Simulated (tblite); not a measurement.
C7H10OSi.
Bonds: C1–C2, C2–C3 (triple), C3–Si4, Si4–C5, C5–C6 (triple), C6–C7, Si4–O8, O8–C9. Hydrogens: H10, H11, H12 on C1; H13 on Si4; H14, H15, H16 on C7; H17, H18, H19 on C9.

The geometry is computed with GFN2-xTB (gas phase).

(1) What internal coordinates does the optimisation give?

## Answers

(1) 
| bond | length (Å) | order |
| --- | --- | --- |
| C1–C2, C6–C7 | 1.447 | single |
| C2≡C3, C5≡C6 | 1.205 | triple |
| C3–Si4, Si4–C5 | 1.854 | single |
| Si4–O8 | 1.630 | single |
| O8–C9 | 1.390 | single |
| C1–H10 and 5 like bonds | 1.090 | single |
| Si4–H13 | 1.457 | single |
| C9–H17, C9–H18, C9–H19 | 1.093 | single |

Bonds in one row agree within 0.01 Å and their mean is given. Orders are formal, as drawn. A selection of angles:
| angle | degrees |
| --- | --- |
| C2–C1–H10 | 110.2 |
| H10–C1–H11 | 109.0 |
| C1–C2–C3 | 179.6 |
| C2–C3–Si4 | 179.0 |
| C3–Si4–C5 | 105.2 |
| C3–Si4–O8 | 112.2 |
| C3–Si4–H13 | 114.2 |
| O8–Si4–H13 | 99.1 |
| Si4–O8–C9 | 129.1 |
| O8–C9–H17 | 110.9 |
| O8–C9–H19 | 108.1 |
| H17–C9–H18 | 108.6 |

Dihedral angles: C3–Si4–O8–C9 -59° (synclinal).

O8 (silyl ether oxygen) is bent (angle 129.1°). The 4 C–C bonds span 1.205 Å (C5≡C6, drawn triple) to 1.447 Å (C6–C7, drawn single), a spread of 0.242 Å. Si4 (oxygen-bound silicon) is distorted tetrahedral (angles from 99.1° to 114.2°).

Point group: Cs (every atom within 0.08 Å of its image). GFN2-xTB frequencies show an imaginary mode (32i cm⁻¹), so the point is no minimum at that level. 2 starts were optimised and ended at 0.00 and 0.69 kcal/mol (GFN2-xTB); the lowest of these is shown.

Hardware: one thread of an Arm Neoverse V1 (shared host). This is the geometry optimisation.
